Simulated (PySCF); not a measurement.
## C–F bond dissociation enthalpy (kJ/mol), weakest such bond computed

These are calculated values, M06-2X/def2-TZVP in PySCF (grid level 3) at geometries from PBE0-D3(BJ)/def2-SVP. Enthalpies at 298.15 K use unscaled GFN2-xTB harmonic frequencies. These were taken at the GFN2-xTB minima.

| molecule | value | site or products |
| --- | --- | --- |
| 1,2-dichloro-2-fluoropropane, `C[C@](F)(Cl)CCl` (C3H5Cl2F) | 462 | `C[C](Cl)CCl` + F• |
| 1,2,3-trifluoropropane, `FCC(F)CF` (C3H5F3) | 469 | F• + `[CH2][C@H](F)CF` |
| 1,1,2-trifluorobuta-1,3-diene, `C=CC(F)=C(F)F` (C4H3F3) | 481 | `C=C[C]=C(F)F` + F• |
| `CC(C)(C)CF` (C5H11F) | 482 | `[CH2]C(C)(C)C` + F• |
| `FC(F)(F)C(F)(F)Cl` (C2ClF5) | 490 | `F[C](Cl)C(F)(F)F` + F• |
| `FC(F)(F)[C@@H]1CO1` (C3H3F3O) | 527 | F• + `F[C](F)[C@@H]1CO1` |

Gas phase, one low conformer a species, no spin-orbit coupling; the best conformer of a species may have been missed, which can turn small differences round.

Cost: 6 timed runs behind this (inputs of 8 to 17 atoms) needed 6.6 to 12 min of wall time each (median 8.4 min), on one thread of various Arm Neoverse and Intel Xeon processors. The hosts were shared with other jobs.
